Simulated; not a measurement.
Polarisability of the radon ion Rn5+, [Hg] 6p1, at imaginary frequency. Method: scalar-relativistic Kohn-Sham, exchange-only LDA, spin-polarised, spherical densities, finite nucleus; open shells are filled with parallel spins first (spin-orbit coupling, left out, can overturn this in heavy ions); Fermi nuclear charge, rms radius 5.6915 fm; computed with a radial shooting solver on a logarithmic mesh with Libxc functionals. Response by self-consistent Sternheimer equations with the Hartree and adiabatic exchange-only LDA kernel, the relativistic mass of each level held fixed and spin-orbit coupling left out.

| w (hartree) | alpha1(iw) (bohr^3) |
|---|---|
| 0.00266 | 6.167 |
| 0.0143 | 6.166 |
| 0.0360 | 6.158 |
| 0.0697 | 6.132 |
| 0.118 | 6.066 |
| 0.186 | 5.925 |
| 0.280 | 5.650 |
| 0.413 | 5.172 |
| 0.605 | 4.447 |
| 0.892 | 3.525 |
| 1.35 | 2.560 |
| 2.12 | 1.682 |
| 3.59 | 0.9328 |
| 6.94 | 0.3781 |
| 17.5 | 0.09401 |

Static values: alpha1 = 6.167 bohr^3 (0.9139 angstrom^3; uncoupled 10.73). C6 = 32.96, triple-dipole C9 = 138.2 atomic units. One-pole (London) frequency 4 C6 / (3 alpha1^2) = 1.155 hartree, against 2.020 for minus the highest occupied eigenvalue.

The run behind this needed 1.9 s of wall time on one thread (processor not recorded).
